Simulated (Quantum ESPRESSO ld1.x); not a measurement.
The numbers below are computed, except where a source is named.
ld1.x (Quantum ESPRESSO 7.5) input

```
 &input
    atom='Kr',
    iswitch=1,
    rel=0,
    dft='SLA-VWN',
    config='[Ar] 3d10 4s2 4p4',
    relpert=.true.,
    verbosity='high',
    prefix='ld1',
    max_out_wfc=37,
    file_charge='ld1.rho',
 /
```

Command: `OMP_NUM_THREADS=1 ld1.x < ld1.in > ld1.out`

Output (excerpt):

```
     Program LD1 v.7.5 starts

     --------------------------- All-electron run ----------------------------

     atomic number is 36.00
     dft =SLA-VWN   lsd =0 sic =0 latt =0  beta=0.20 tr2=1.0E-14
     Exchange-correlation= SLA-VWN
                           (   1   2   0   0   0   0   0)
     mesh =1899 r(mesh) =  99.53219 a.u. xmin = -7.00 dx = 0.00800
     1 Ry =  13.60569312 eV, c = 137.03599908

     n l     nl                  e(Ry)          e(Ha)          e(eV)
     1 0     1S 1( 2.00)   -1021.869869337    -510.934934669 -13903.2478538
                  -E_vel       107.7483        53.8741      1465.9899
                  -E_Dar       -86.2951       -43.1476     -1174.1052
     2 0     2S 1( 2.00)    -134.454481908     -67.227240954  -1829.3464198
                  -E_vel        13.4863         6.7432       183.4909
                  -E_Dar        -8.4752        -4.2376      -115.3113
     2 1     2P 1( 6.00)    -121.920406137     -60.960203069  -1658.8116313
                  -E_vel         2.1098         1.0549        28.7046
                  -E_Dar         0.0449         0.0225         0.6113
                  -E_S-O        -1.2641        -0.6320       -17.1985
     3 0     3S 1( 2.00)     -20.495983372     -10.247991686   -278.8620600
                  -E_vel         2.2947         1.1474        31.2214
                  -E_Dar        -1.3738        -0.6869       -18.6917
     3 1     3P 1( 6.00)     -16.038509790      -8.019254895   -218.2150424
                  -E_vel         0.4027         0.2013         5.4785
                  -E_Dar         0.0067         0.0033         0.0907
                  -E_S-O        -0.1853        -0.0926        -2.5210
     3 2     3D 1(10.00)      -8.010816679      -4.005408339   -108.9927134
                  -E_vel         0.0771         0.0386         1.0496
                  -E_Dar         0.0031         0.0015         0.0418
                  -E_S-O        -0.0194        -0.0097        -0.2638
     4 0     4S 1( 2.00)      -3.322393604      -1.661196802    -45.2034678
                  -E_vel         0.3069         0.1534         4.1752
                  -E_Dar        -0.1819        -0.0909        -2.4748
     4 1     4P 1( 4.00)      -2.286953331      -1.143476666    -31.1155852
                  -E_vel         0.0440         0.0220         0.5987
                  -E_Dar         0.0007         0.0003         0.0091
                  -E_S-O        -0.0194        -0.0097        -0.2634

     relativistic eigenvalues in first order perturbation theory

     n l j   nl                  e(Ry)          e(Ha)          e(eV)
     1 0 0.5 1S 1          -1043.323000667    -521.661500333 -14195.1325752
     2 0 0.5 2S 1           -139.465592146     -69.732796073  -1897.5260480
     2 1 0.5 2P 1           -126.603220884     -63.301610442  -1722.5245717
     2 1 1.5 2P 1           -122.811018092     -61.405509046  -1670.9290243
     3 0 0.5 3S 1            -21.416895743     -10.708447872   -291.3917111
     3 1 0.5 3P 1            -16.818421280      -8.409210640   -228.8262787
     3 1 1.5 3P 1            -16.262541545      -8.131270773   -221.2631497
     3 2 1.5 3D 1             -8.149197569      -4.074598785   -110.8754813
     3 2 2.5 3D 1             -8.052258917      -4.026129458   -109.5565638
     4 0 0.5 4S 1             -3.447364849      -1.723682424    -46.9037882
     4 1 0.5 4P 1             -2.370349998      -1.185174999    -32.2502547
     4 1 1.5 4P 1             -2.312264302      -1.156132151    -31.4599585

     final scf error:  5.2E-15 reached in  24 iterations

     Etot =   -5497.371889 Ry,   -2748.685944 Ha,  -74795.554898 eV

     Ekin =    5492.819683 Ry,    2746.409841 Ha,   74733.618985 eV
     Encl =  -13087.379135 Ry,   -6543.689568 Ha, -178062.864302 eV
     Eh   =    2279.245547 Ry,    1139.622773 Ha,   31010.715460 eV
     Exc  =    -182.057983 Ry,     -91.028991 Ha,   -2477.025041 eV
```

Run on one thread of a shared host, so times are rough (Intel(R) Xeon(R) Processor @ 2.60GHz): 0.59 s of CPU time, 0.62 s wall, 24 iterations on 1899 mesh points.
